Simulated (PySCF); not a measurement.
One of the candidates below gave these computed data.

All candidates are C5H14OSi3.

| technique | computed result |
| --- | --- |
| Rotational structure | rotational constants A, B, C: 1.241, 0.602, 0.460 GHz [GFN2-xTB] |
| 13C NMR | chemical shifts (computed TMS as zero) by class: 106.5 (1 C), 83.6 (1 C), 23.0 (1 C), 19.7 (1 C), 17.4 (1 C) ppm [GIAO PBE0/pcSseg-1] |
| NMR, other nuclei | isotropic shieldings of nuclei other than C and H, by class: 324 (1 O), 355 (1 Si), 393 (1 Si), 462 (1 Si) ppm [GIAO PBE0/pcSseg-1] |
| 1H NMR | chemical shifts (computed TMS as zero) by class: 5.56 (1 H), 5.08 (3 H), 4.49 (1 H), 4.27 (1 H), 1.88 (1 H), 1.45 (1 H), 1.25 (3 H), 1.04 (3 H) ppm [GIAO PBE0/pcSseg-1] |
| Dipole | 0.98 D [PBE0/pcSseg-1] |

Gas-phase values; electronic properties from PySCF, density fitting. Levels stand in brackets. Isolated species at its GFN2-xTB geometry (one conformer only). Each NMR value is the plain mean over a class of atoms that symmetry, rotation or inversion makes alike.

Task: Which candidate is it?
A. `CCOC1=C[SiH2]C1([SiH3])[SiH3]`
B. `C#C[SiH2][Si@H](O[SiH3])C(C)C`
C. `C#C[SiH2][C@@H]([SiH3])[SiH2]OCC`
D. `C#C[SiH2][SiH2]O[Si](C)(C)C`
E. `[SiH3]/C=C/[Si@@H](O[SiH3])C1CC1`

Result: B. It is `C#C[SiH2][Si@H](O[SiH3])C(C)C`. Numbering: `[CH:1]#[C:2][SiH2:3][Si@H:4]([O:5][SiH3:6])[CH:7]([CH3:8])[CH3:9]`. Its formula, C5H14OSi3, gives 2 degrees of unsaturation: 0 rings and 2 π bonds in the structure found. 5 carbons fall into 5 classes; from least to most shielded: terminal alkyne carbon [C1] (106.5 ppm), alkyne carbon [C2] (83.6 ppm), sp3 carbon bound to silicon [C7] (23.0 ppm), methyl carbon [C9] (19.7 ppm), methyl carbon [C8] (17.4 ppm). Hydrogen classes from least to most shielded: 1 H on an oxygen-bound silicon, Si4 (5.56 ppm), 3 H on an oxygen-bound silicon, Si6 (5.08 ppm), 1 H on an SiH2 silicon, Si3 (4.49 ppm), 1 H on an SiH2 silicon, Si3 (4.27 ppm), 1 H on a terminal alkyne carbon, C1 (1.88 ppm), 1 H on an sp3 carbon bound to silicon, C7 (1.45 ppm), 3 H on a methyl carbon, C9 (1.25 ppm), 3 H on a methyl carbon, C8 (1.04 ppm). The other shieldings belong to: 324 ppm, siloxane oxygen [O5]; 355 ppm, oxygen-bound silicon [Si4]; 393 ppm, oxygen-bound silicon [Si6]; 462 ppm, SiH2 silicon [Si3]. The optimised geometry has point group C1 and is an asymmetric top.

The others, at the same levels:
- `C#C[SiH2][SiH2]O[Si](C)(C)C` fails: it has 3 carbon classes against 5; its computed 13C shifts are 106.8 (1 C), 84.6 (1 C), 3.1 (3 C) ppm, 1H shifts are 5.64 (2 H), 4.28 (2 H), 1.96 (1 H), 0.15 (9 H) ppm and rotational constant A is 1.349 GHz (against 1.241 GHz).
- `[SiH3]/C=C/[Si@@H](O[SiH3])C1CC1` fails: its computed 13C shifts are 161.0 (1 C), 149.0 (1 C), 3.4 (1 C), 1.9 (1 C), -0.8 (1 C) ppm and 1H shifts are 7.09 (1 H), 6.87 (1 H), 5.29 (1 H), 5.17 (3 H), 4.27 (3 H), 0.72 (1 H), 0.60 (1 H), 0.48 (1 H), 0.25 (1 H), -0.38 (1 H) ppm.
- `C#C[SiH2][C@@H]([SiH3])[SiH2]OCC` fails: its computed 13C shifts are 105.6 (1 C), 85.9 (1 C), 64.1 (1 C), 20.1 (1 C), -10.9 (1 C) ppm, 1H shifts are 5.19 (1 H), 5.01 (1 H), 4.84 (1 H), 4.63 (1 H), 4.19 (1 H), 4.03 (1 H), 4.00 (3 H), 1.95 (1 H), 1.31 (3 H), -0.48 (1 H) ppm and dipole moment is 1.59 D (against 0.98 D).
- `CCOC1=C[SiH2]C1([SiH3])[SiH3]` fails: its computed 13C shifts are 179.3 (1 C), 84.3 (1 C), 66.3 (1 C), 16.8 (1 C), 13.0 (1 C) ppm, 1H shifts are 4.55 (2 H), 4.12 (6 H), 4.00 (2 H), 3.91 (1 H), 1.47 (3 H) ppm and smallest rotational constant is 0.619 GHz (against 0.460 GHz).

Each candidate is one conformer, not necessarily the lowest. Dipoles, sizes and rotational constants follow the conformer. The torsions of the flexible species, by atom-mapped SMILES:
- `[CH:1]#[C:2][SiH2:3][Si@H:4]([O:5][SiH3:6])[CH:7]([CH3:8])[CH3:9]`: C2–Si3–Si4–O5 -156°, Si3–Si4–O5–Si6 -67°, Si3–Si4–C7–C8 -61°
- `[CH:1]#[C:2][SiH2:3][SiH2:4][O:5][Si:6]([CH3:7])([CH3:8])[CH3:9]`: C2–Si3–Si4–O5 76°, Si3–Si4–O5–Si6 -29°, Si4–O5–Si6–C7 106°
- `[SiH3:1]/[CH:2]=[CH:3]/[Si@@H:4]([O:5][SiH3:6])[CH:7]1[CH2:8][CH2:9]1`: C2–C3–Si4–O5 -2°, C3–Si4–O5–Si6 52°, C3–Si4–C7–C8 -142°
- `[CH:1]#[C:2][SiH2:3][C@@H:4]([SiH3:5])[SiH2:6][O:7][CH2:8][CH3:9]`: C2–Si3–C4–Si5 -66°, Si3–C4–Si6–O7 52°, C4–Si6–O7–C8 -171°, Si6–O7–C8–C9 -64°
- `[CH3:1][CH2:2][O:3][C:4]1=[CH:5][SiH2:6][C:7]1([SiH3:8])[SiH3:9]`: C1–C2–O3–C4 180°, C2–O3–C4–C5 0°

Timing: 5 timed runs behind this (PBE0/pcSseg-1 NMR shielding; inputs of 23 atoms) took 74 s to 2.3 min of wall time each (median 1.9 min), on one thread of Arm Neoverse N1 or Arm Neoverse V1 (where recorded). Some hosts were shared, so the times are rough.
